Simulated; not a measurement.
Consider the formal exchange of groups at a Ge–I bond: `[Cl][GeH2][I]` + `C=CCCC` → `C[CH2][GeH2][Cl]` + `C=CCI`.

Computed with an electronic-structure code on PBE0-D4/def2-TZVP structures; ΔE is electronic, products minus reactants. CBS: MP2 limit from def2 TZ/QZ plus the TZ coupled-cluster correction, frozen cores. DFT in def2-TZVPP. B3LYP here is the variant with VWN-RPA as its local correlation; programs differ in this. Elements past krypton have def2 core potentials. For Ge, I outer-core shells are correlated without core-valence functions, which leaves a few kJ/mol of doubt a bond. Scalar relativity is left out up to krypton. One conformer a species, not always the lowest.

`[Cl][GeH2][I]`:

Cartesian coordinates in Å:
```
Cl 0.142 -0.072 -2.069
Ge -0.118 0.172 0.046
I 1.071 -1.674 1.240
H 0.520 1.506 0.439
H -1.615 0.069 0.343
```

`C=CCCC`:

```xyz
15

C     1.435    1.480    1.662
C     0.996    1.215    0.439
C     0.562   -0.126   -0.047
C    -0.896   -0.150   -0.499
C    -1.319   -1.505   -1.037
H     1.728    2.481    1.957
H     1.521    0.700    2.412
H     0.922    2.029   -0.281
H     1.194   -0.427   -0.893
H     0.718   -0.872    0.740
H    -1.047    0.618   -1.266
H    -1.534    0.135    0.344
H    -2.365   -1.502   -1.353
H    -1.203   -2.284   -0.278
H    -0.712   -1.794   -1.900
```

`C[CH2][GeH2][Cl]`:

Cartesian coordinates in Å:
```
C 1.113 0.897 0.172
C 0.221 0.074 -0.745
Ge -1.267 -0.770 0.189
Cl -0.420 -2.091 1.685
H 0.561 1.712 0.646
H 1.944 1.341 -0.382
H 1.538 0.280 0.967
H -0.210 0.692 -1.539
H 0.785 -0.723 -1.236
H -2.129 0.241 0.962
H -2.135 -1.654 -0.720
```

`C=CCI`:

Cartesian coordinates in Å:
```
C -0.202 -0.917 -1.097
C 0.166 -0.537 0.120
C 0.265 0.874 0.539
I -1.220 1.341 2.044
H -0.473 -0.193 -1.859
H -0.246 -1.964 -1.373
H 0.420 -1.282 0.869
H 0.082 1.571 -0.275
H 1.207 1.107 1.032
```

Problem. Is it downhill or uphill in electronic energy at CCSD(T)/CBS, and by how much? (An estimate is asked.)

Solution. The program gave: Uphill: ΔE = +85.2 kJ/mol.

Problem. What do these levels give: PBE-D4, r2SCAN-D4, ωB97X-V, ωB97M-V, PBE, PBE0, B3LYP, MP2/def2-TZVPP, CCSD/def2-TZVPP, CCSD(T)/def2-TZVPP, SCS-MP2/def2-QZVPP, HF/CBS(def2)? (Best estimate.)

Solution. The calculation gave: PBE-D4 87.3, r2SCAN-D4 91.6, ωB97X-V 94.1, ωB97M-V 93.2, PBE 88.7, PBE0 95.6, B3LYP 91.7, MP2/def2-TZVPP 85.0, CCSD/def2-TZVPP 88.3, CCSD(T)/def2-TZVPP 84.6, SCS-MP2/def2-QZVPP 86.3, HF/CBS(def2) 109.1 kJ/mol.

Largest T1 diagnostic among the species: 0.010.

In def2-TZVPP, CCSD(T) changes the Hartree–Fock value by −23.4 kJ/mol (the triples alone add −3.7 kJ/mol) and MP2 changes it by −23.1 kJ/mol. From PBE to PBE0 (25 % exact exchange), in def2-TZVPP and without D4, ΔE moves by +6.9 kJ/mol.

Wall-clock times of runs on species here (5 to 15 atoms): PBE-D4/def2-TZVPP single point (4 runs), 2 to 17 s each on 2 to 4 threads; r2SCAN-D4/def2-TZVPP single point (4 runs), 4.1 to 18 s each on 2 to 4 threads; B97M-V/def2-TZVPP single point (3 runs), 7 to 46 s each on 2 to 4 threads; MP2/def2-QZVPP single point (2 runs), 6.5 to 21 s each on 2 to 4 threads, plus one NVIDIA H100 GPU for one of the runs; CCSD(T)/def2-QZVPP single point (2 runs), 6 to 39 s each on one NVIDIA H100 GPU, with 2 threads; PBE0-D4/def2-TZVP vibrational analysis (2 runs), 47 s to 2.3 min each on 2 to 4 threads. The processor was AMD EPYC 7R13 (where recorded). Some hosts and some GPUs were shared with other jobs. The program was a development build.
